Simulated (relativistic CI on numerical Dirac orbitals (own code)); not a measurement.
Radial parameters of Mc²⁶⁺

These numbers are calculated, not measured: Dirac-Coulomb-Breit CI, separate exchange-only KLI orbitals for each configuration, model QED, unscaled Slater integrals (own radial code, finite nucleus).

Slater integrals F^k, G^k are unscaled and averaged over j, outside the closed core [Xe] 4f14 5d10; ζ comes from projecting the Hamiltonian with its Breit term on Σ l·s of the shell.

- 5f⁸6s²6p: F^2(5f,5f) = 173230, F^4(5f,5f) = 117760, F^6(5f,5f) = 88608, ζ(5f) = 20982, F^2(5f,6p) = 110370, G^2(5f,6p) = 46572, G^4(5f,6p) = 39798, ζ(6p) = 490580 cm⁻¹; <r>(5f) = 0.5901, <r^2>(5f) = 0.3962, <r>(6p) = 0.8783, <r^2>(6p) = 0.8595 (bohr units).
- 5f¹⁰6s: F^2(5f,5f) = 171940, F^4(5f,5f) = 116830, F^6(5f,5f) = 87877, ζ(5f) = 20293, G^3(5f,6s) = 66016 cm⁻¹; <r>(5f) = 0.5949, <r^2>(5f) = 0.4027, <r>(6s) = 0.7796, <r^2>(6s) = 0.6738 (bohr units).
- 5f⁸6s²7s: F^2(5f,5f) = 173760, F^4(5f,5f) = 118160, F^6(5f,5f) = 88939, ζ(5f) = 20935, G^3(5f,7s) = 13797 cm⁻¹; <r>(5f) = 0.5885, <r^2>(5f) = 0.3939, <r>(7s) = 1.262, <r^2>(7s) = 1.762 (bohr units).

Averages of the first 4 configurations, taken without configuration mixing, which lowers the lowest level and can move excited configurations by several eV; other configurations of the list can lie among them:

```
Configuration  Parity  States  Average energy above the lowest level (eV)
     5f⁸6s²6p     odd   18018                                        91.8
       5f¹⁰6s    even    2002                                        28.7
     5f⁸6s²7s    even    6006                                       275.8
     5f⁸6s²8s    even    6006                                       419.5
```

The run behind this took 2.1 s of wall time on one thread (processor not recorded).
